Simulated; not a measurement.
Ideal-gas functions of `C=[C]1[AlH][SiH2]1` at 800 K and 1 bar, from a frequency run at PBE0-D4/def2-TZVP.

Molar mass 84.13 g/mol, point group C1 (symmetry number 1), electronic degeneracy 1, moments of inertia 96.889, 107.389, 196.658 u Å². Harmonic wavenumbers (cm⁻¹, unscaled): 106, 217, 318, 345, 400, 451, 551, 578, 626, 671, 727, 917, 1010, 1089, 1449, 1648, 1922, 2173, 2192, 3080, 3152.

Use S(trans) = R[1.5 ln M + 2.5 ln T − 1.1517]; rotational temperatures θ = 24.2544 K / I; S(rot) = R[ln(√π/σ · √(T³/θAθBθC)) + 1.5]; for each mode x = 1.438777 ν̃/T, S = R[x/(eˣ − 1) − ln(1 − e⁻ˣ)] and H = RT x/(eˣ − 1); 1 cm⁻¹ = 0.0119627 kJ/mol; R = 8.31446 J/(mol·K).

**Question.** By hand: the entropy, in J/(mol·K).

**Answer.** Translation 184.7. Rotation: θ = 0.2503, 0.2259, 0.1233 K, giving 121.2. Vibration, mode by mode: 22.11, 16.19, 13.07, 12.41, 11.23, 10.28, 8.72, 8.36, 7.75, 7.24, 6.65, 5.04, 4.41, 3.94, 2.36, 1.78, 1.20, 0.83, 0.81, 0.21, 0.19, in all 144.8. Electronic 0.0. Sum 450.7 J/(mol·K).

**Question.** By hand: H − E and G − E in kJ/mol, counted from the electronic energy.

**Answer.** Zero-point energy ½ × 23622 × 0.0119627 = 141.3; thermal vibration 59.6; translation, rotation and pV give 4 RT = 26.6. H − E = 227.5 kJ/mol, and G − E = 227.5 − 800 × 450.7/1000 = -133.1 kJ/mol.

Vibration gives 32 % of the entropy, 22.1 J/(mol·K) of it from the mode under 150 cm⁻¹: soft modes count most, and the harmonic formula is weakest for them. The sum counts one conformer and one mirror image; others add a mixing term.

Wall-clock times of runs on this molecule (9 atoms): PBE0-D4/def2-TZVP relaxation, 48 s; PBE0-D4/def2-TZVP vibrational analysis, 2.5 min. They ran on 2 threads of Arm Neoverse V1. The hosts were shared, so the times are rough. The program was a development build.
